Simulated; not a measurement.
Task: Coulomb parameter of the 3d shell of the chromium ion Cr3+ in the model configuration [Ar] 3d2 4s1, as a second difference U = [E(n + 0.5) + E(n - 0.5) - 2 E(n)] / (0.5)^2 with all orbitals relaxed. "Bare": the charge of the atom changes with n. "Screened": the 4s shell takes up the change at fixed total charge, which measures U(3d,3d) + U(4s,4s) - 2 U(3d,4s). All-electron calculation, Dirac Kohn-Sham, PBEsol, spin-unpolarised, spherical densities, finite nucleus; open shells are shared between the two j in proportion to 2j + 1; Fermi nuclear charge, rms radius 3.6452 fm. Program: a radial shooting solver on a logarithmic mesh with Libxc functionals. Estimate both.

Result: U(bare) = 18.789 eV, U(screened by 4s) = 4.474 eV.

Timing: 5 timed runs behind this took 0.11 to 0.12 s of wall time each (median 0.11 s), on one thread (processor not recorded).
